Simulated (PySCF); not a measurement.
Several orderings of computed values.

All species are isolated and taken at one optimised geometry (atoms past krypton carry core potentials, spin–orbit coupling is left out). Electronic properties by PySCF.

Dipoles, sizes and rotational constants follow the conformer. The torsions of the flexible species, by atom-mapped SMILES:
- `[CH3:1][CH:2]([CH3:3])[O:4][CH2:5][O+:6]([CH3:7])[AlH3-:8]`: C1–C2–O4–C5 -81°, C2–O4–C5–O6 -77°, O4–C5–O6–C7 -63°
- `[CH3:1][C@H:2]([F:3])[CH2:4][Br:5]`: C1–C2–C4–Br5 -177°
- `[CH3:1][N:2]([CH3:3])[Ge@@H:4]([NH2:5])[PH2:6]`: C1–N2–Ge4–N5 -49°, H–N5–Ge4–N2 -48°, H–N5–Ge4–N2 83°, H–P6–Ge4–N2 61°, H–P6–Ge4–N2 155°
- `[F:1][CH:2]([F:3])[O:4][c:5]1[cH:6][cH:7][cH:8][o:9]1`: F1–C2–O4–C5 -79°, C2–O4–C5–C6 -179°

The conformers of `F[C@@]12CCC[C@@H](CC1)C2`, `CCCCC[P+](CC)(CC)CC` and `O[C@@H]1CCc2ccccc2C1` aren't listed.

**Question.** Rank by dipole moment, lowest first (CAM-B3LYP/def2-SVPD at PBE0-D3(BJ)/def2-SVP geometries).
A. `C[N](C)[Ge@@H]([NH2])[PH2]`
B. `C[C@H](F)CBr`
C. `FC(F)Oc1ccco1`
D. `c1ccc2scnc2c1`
E. `CC(C)OC[O+](C)[AlH3-]`
F. `C(C#N)#P`
G. `S=C=[N][Zr]([Cl])([Cl])[Cl]`

**Answer.** G (0.47 D), A (1.11 D), D (1.39 D), C (2.52 D), B (3.06 D), F (3.77 D), E (4.01 D).

**Question.** By how much do the two ends of that ranking differ?

**Answer.** By 3.54 D, between `CC(C)OC[O+](C)[AlH3-]` and `S=C=[N][Zr]([Cl])([Cl])[Cl]`.

**Question.** Rank by static isotropic polarisability, lowest first (CAM-B3LYP/def2-SVPD at PBE0-D3(BJ)/def2-SVP geometries).
A. `F[C@@]12CCC[C@@H](CC1)C2`
B. `FC(F)OC1=CC=CO1`
C. `C[C@H](F)CBr`
D. `CCCCC[P+](CC)(CC)CC`
E. `S=C=[N][Zr]([Cl])([Cl])[Cl]`
F. `CC(C)OC[O+](C)[AlH3-]`

**Answer.** C (61.1 au), B (65.7 au), A (86.9 au), F (103.4 au), E (134.4 au), D (150.7 au).

**Question.** By how much do the two ends of that ranking differ?

**Answer.** By 89.6 au, between `CCCCC[P+](CC)(CC)CC` and `C[C@H](F)CBr`.

**Question.** Rank by smallest rotational constant, highest first (PBE0-D3(BJ)/def2-SVP).
A. `[GaH]([C]#C)[CH3]`
B. `S=C=[N][Zr]([Cl])([Cl])[Cl]`
C. `c1ccc2scnc2c1`
D. `FC(F)Oc1ccco1`
E. `[PH2][Ge@H]([NH2])[N](C)C`
F. `CC#[C][GaH2]`

**Answer.** A (2.308 GHz), F (1.472 GHz), E (1.179 GHz), C (0.943 GHz), D (0.886 GHz), B (0.437 GHz).

**Question.** Give the two extremes of that set in cm⁻¹.

**Answer.** `S=C=[N][Zr]([Cl])([Cl])[Cl]`: 0.0146 cm⁻¹; `C#[C][GaH][CH3]`: 0.0770 cm⁻¹.

**Question.** Rank by lowest singlet excitation, highest first (TDDFT CAM-B3LYP/def2-SVPD at PBE0-D3(BJ)/def2-SVP geometries).
A. `c1ccc2scnc2c1`
B. `O[C@@H]1CCC2=CC=CC=C2C1`
C. `C[C@H](F)CBr`
D. `CC#[C][GaH2]`
E. `FC(F)Oc1ccco1`

**Answer.** C (6.18 eV), E (6.04 eV), B (5.28 eV), A (4.94 eV), D (4.34 eV).

**Question.** Rank by HOMO–LUMO gap, highest first (CAM-B3LYP/def2-SVPD at PBE0-D3(BJ)/def2-SVP geometries).
A. `CC(C)OC[O+](C)[AlH3-]`
B. `S=C=[N][Zr]([Cl])([Cl])[Cl]`
C. `C1[C@]2(F)CCC[C@H]1CC2`
D. `N#CC#P`
E. `C[N](C)[Ge@@H]([NH2])[PH2]`
F. `O[C@@H]1CCC2=CC=CC=C2C1`
G. `C[C@H](F)CBr`

**Answer.** C (10.98 eV), G (10.00 eV), A (9.60 eV), F (8.80 eV), E (8.28 eV), D (7.98 eV), B (7.46 eV).

**Question.** By how much do the two ends of that ranking differ?

**Answer.** By 3.52 eV, between `F[C@@]12CCC[C@@H](CC1)C2` and `S=C=[N][Zr]([Cl])([Cl])[Cl]`.

**Question.** Rank by HOMO energy, highest first (CAM-B3LYP/def2-SVPD at PBE0-D3(BJ)/def2-SVP geometries).
A. `N#CC#P`
B. `FC(F)Oc1ccco1`
C. `c1ccc2scnc2c1`
D. `C[N](C)[Ge@H]([PH2])[NH2]`
E. `O(C(C)C)C[O+](C)[AlH3-]`

**Answer.** D (-7.40 eV), B (-7.85 eV), C (-8.13 eV), E (-8.72 eV), A (-9.83 eV).

**Question.** By how much do the two ends of that ranking differ?

**Answer.** By 2.43 eV, between `C[N](C)[Ge@@H]([NH2])[PH2]` and `N#CC#P`.

Wall time of the runs: PBE0-D3(BJ)/def2-SVP geometry optimisation (6 runs, 7 to 17 atoms), 19 s to 2.9 min each on one thread; TDDFT CAM-B3LYP/def2-SVPD (11 runs, 4 to 38 atoms), 9.2 s to 11 min each on 1 to 2 threads. They ran on various AMD EPYC, Arm Neoverse and Intel Xeon processors (where recorded). The times give a sense of scale, and aren't a controlled comparison. Some hosts were shared with other jobs, which can slow a run.
